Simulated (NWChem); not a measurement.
|  | SMILES | formula | geometry optimised at |
|---|---|---|---|
| A | FB(N=C=O)F | CBF2NO | B3LYP/6-31G* (spherical d) |
| B | C[Si](Cl)(Cl)Cl | CH3Cl3Si | B3LYP/6-31G* (spherical d) |
| C | CN(C)[SiH3] | C2H9NSi | PBE0/def2-SVP |
| D | NB(Cl)Cl | BNH2Cl2 | PBE-D3(BJ)/def2-SVP |

Rank by dipole moment, lowest first, as NWChem gives it at TPSS/STO-3G. Flexible species stand in one conformer each, which need not be the lowest.

C (0.26 D), A (0.92 D), B (2.84 D), D (3.77 D)
